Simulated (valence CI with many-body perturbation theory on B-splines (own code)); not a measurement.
Values are calculated unless marked as measured or tabulated.
## Cm³²⁺ in three bases

Method: configuration interaction combined with many-body perturbation theory (CI+MBPT): four valence electrons over a frozen Dirac-Fock core [Kr] 4d10 4f14, a basis of 9 s, 9 p, 8 d, 6 f, 3 g, 1 h functions for each j, with the one-electron correlation potential Σ1 (screened to all orders), the two-electron term Σ2, the three-electron term Σ3, Breit, model QED; selected single and double excitations, second order for the rest, scaled by the run's own slope (own B-spline code, finite nucleus).

No measured spectrum was set against this ion. As an estimate, large intervals hold to a few tenths of a per cent, small ones and those within an open d or f shell to about a per cent. The list stops below the first excitations out of the core.

The reference run has the lowest level (5s^2 5p1/2^2) J=0 and an ionisation energy of 1140.16 eV. Its largest variational space holds 15549 state functions.

Levels are named by their leading jj configuration (3d3/2^4 stands for four electrons in 3d with j = 3/2), which in mixed levels can hold well under half, so a name can repeat and another be missing.

Changed runs:
A. basis 6 s, 6 p, 5 d, 3 f, 1 g
B. basis 5 s, 5 p, 4 d, 2 f

Excitation energies of the reference run in cm⁻¹, and shifts in cm⁻¹:

```tsv
Level	Reference	A	B
(5s^2 5p1/2 5p3/2) J=1	728355	-145	-385
(5s^2 5p1/2 5p3/2) J=2	750951	-56	-37
(5s 5p1/2^2 5p3/2) J=2	1331430	-163	-320
(5s 5p1/2^2 5p3/2) J=1	1406150	-23	+126
(5s^2 5p3/2^2) J=2	1497290	-161	-297
(5s^2 5p3/2^2) J=0	1546490	-40	+126
Ionisation energy (eV)	1140.16	-0.047	-0.13
```

Time and hardware: 3 timed runs behind this took 68 to 97 s of wall time each, on one thread of AMD EPYC 7R43 (Zen 3). The hosts were shared with other jobs, which can slow a run.
